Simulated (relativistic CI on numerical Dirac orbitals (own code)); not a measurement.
## Sg LXX: sensitivity of the levels to the model

Base calculation: Dirac-Coulomb-Breit CI, orbitals from a KLI potential per configuration, a model potential for QED, unscaled Slater integrals.

Configurations in the expansion (outside the closed core [Ar] 3d10): 4s²4p⁶4d, 4s²4p⁶4f, 4s²4p⁵4d², 4s²4p⁵4d4f, 4s4p⁶4d², 4s4p⁶4d4f, 4s²4p⁶5s, 4s²4p⁶5p, 4s²4p⁶5d, 4s²4p⁵4d5s, 4s²4p⁶5f, 4p⁶4d²4f, 4s²4p⁶5g, 4s4p⁶4f5s, 4s²4p⁵4d5p, 4s²4p⁵4d5d, 4s4p⁶4d5s, 4p⁶4d³, 4p⁵4d⁴, 4p⁵4d³4f, 4p⁶4d4f², 4p⁶4f³, 4p⁵4d²4f², 4p⁵4d4f³, 4p⁶4f²5s, 4s4p⁶4f², 4s4p⁵4f³, 4s4p⁶4f5p, 4s4p⁵4f²5p, 4p⁶4f²5p. Double excitations out of closed p, d and f shells are left out; levels of such configurations are missing from the list, as are those of other unlisted configurations, and high levels can miss mixing partners. These lack a partner that the ground configuration has and come out too high: 4s²4p⁵4d5s, 4s²4p⁵4d5p, 4s²4p⁵4d5d, 4s²4p⁶5d, 4s²4p⁶5f.

The lowest level and the first level of each name with at least 55 % of one term (blank where a level has no safe partner in the second run):

| Level | Base (eV) | Shift (eV) |
| --- | --- | --- |
| 4s²4p⁶4d ²D3/2 | 0.000 | 0.000 |
| 4s²4p⁶4d ²D5/2 | 124.597 | -0.245 |
| 4s²4p⁵4d² ⁴D°1/2 | 279.901 | +1.335 |
| 4s²4p⁵4d² ⁴G°9/2 | 399.988 | +1.106 |
| 4s²4p⁵4d² ²H°11/2 | 407.628 | +1.106 |
| 4s²4p⁵4d² ²G°9/2 | 421.126 | +1.105 |
| 4s²4p⁵4d² ²P°1/2 | 451.434 | +1.112 |
| 4s²4p⁶4f ²F°5/2 | 479.854 | +0.472 |
| 4s²4p⁶4f ²F°7/2 | 492.118 | +0.024 |
| 4s²4p⁵4d² ⁴G°11/2 | 523.813 | +0.871 |
| 4s²4p⁵4d4f ⁴G5/2 | 714.039 | +1.423 |
| 4s²4p⁵4d4f ⁴D1/2 | 731.126 | +1.424 |

At this charge energies of transitions that change n are usually good to better than 1 %, and those within a shell (Δn = 0) to a few per cent.

**Question.** One thing was changed in a second run, which moved the levels as shown. Which?
A. Breit term removed
B. only the first 3 configurations
C. configuration mixing switched off
D. QED terms removed

**Answer.** D. QED terms removed. QED shifts follow the density of s (and p1/2) electrons at the nucleus, so configurations move by their count of such electrons; where none moves, the smaller shifts of p3/2 electrons and of j = l + 1/2 against j = l − 1/2 set the pattern.

LS names give the leading component of a level, which can be under half, so a name can repeat, a term be missing and a line seem to break the LS rules.

Of two timed runs behind this, the shorter took 14 s of wall time and the longer 15 s, on one thread of Intel Xeon 6975P-C (Granite Rapids). The hosts were shared, so the times are rough.
